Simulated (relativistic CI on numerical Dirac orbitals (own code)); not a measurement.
**Radial parameters of Mc11+**

Computed by Dirac-Coulomb-Breit CI, separate exchange-only KLI orbitals for each configuration, model QED, unscaled Slater integrals (own radial code, finite nucleus).

Slater integrals F^k, G^k are unscaled and averaged over j, outside the closed core [Xe] 4f14 5d10 5f14; ζ comes from projecting the Hamiltonian with its Breit term on Σ l·s of the shell.

- 6s²6p⁶6d⁴: F^2(6d,6d) = 85899, F^4(6d,6d) = 59392, ζ(6d) = 20754 cm⁻¹; <r>(6d) = 1.261, <r^2>(6d) = 1.769 (bohr units).
- 6s²6p⁶6d³7s: F^2(6d,6d) = 86026, F^4(6d,6d) = 59470, ζ(6d) = 21046, G^2(6d,7s) = 41341 cm⁻¹; <r>(6d) = 1.257, <r^2>(6d) = 1.761, <r>(7s) = 1.622, <r^2>(7s) = 2.903 (bohr units).
- 6s²6p⁶6d³6f: F^2(6d,6d) = 86074, F^4(6d,6d) = 59501, ζ(6d) = 21165, F^2(6d,6f) = 66050, F^4(6d,6f) = 43175, G^1(6d,6f) = 72513, G^3(6d,6f) = 46378, G^5(6d,6f) = 33900, ζ(6f) = 1822 cm⁻¹; <r>(6d) = 1.256, <r^2>(6d) = 1.759, <r>(6f) = 1.667, <r^2>(6f) = 3.107 (bohr units).

Question: Give the Racah parameters of the d shell in 6s²6p⁶6d⁴.

Answer: B = F²/49 − 5F⁴/441 = 1080 cm⁻¹ and C = 35F⁴/441 = 4714 cm⁻¹.

Averages of the first 10 configurations, taken without configuration mixing, which lowers the lowest level and can move excited configurations by several eV; other configurations of the list can lie among them:

```
Configuration  Parity  States  Average energy above the lowest level (eV)
    6s²6p⁶6d⁴    even     210                                        16.8
  6s²6p⁶6d³7s    even     240                                        37.8
  6s²6p⁶6d³6f     odd    1680                                        79.5
  6s²6p⁶6d³7p     odd     720                                        66.7
    6s²6p⁵6d⁵     odd    1512                                       102.3
6s²6p⁶6d²7s7p     odd     540                                        88.3
6s²6p⁶6d²6f7s     odd    1260                                       101.7
  6s²6p⁶6d³6g    even    2160                                       126.5
  6s²6p⁶6d³8s    even     240                                       101.7
6s²6p⁶6d²5g7p     odd    4860                                       147.5
```

Run time: the calculation behind this took 3 s on one thread of Intel Xeon Platinum 8488C (Sapphire Rapids). The host was shared with other jobs.
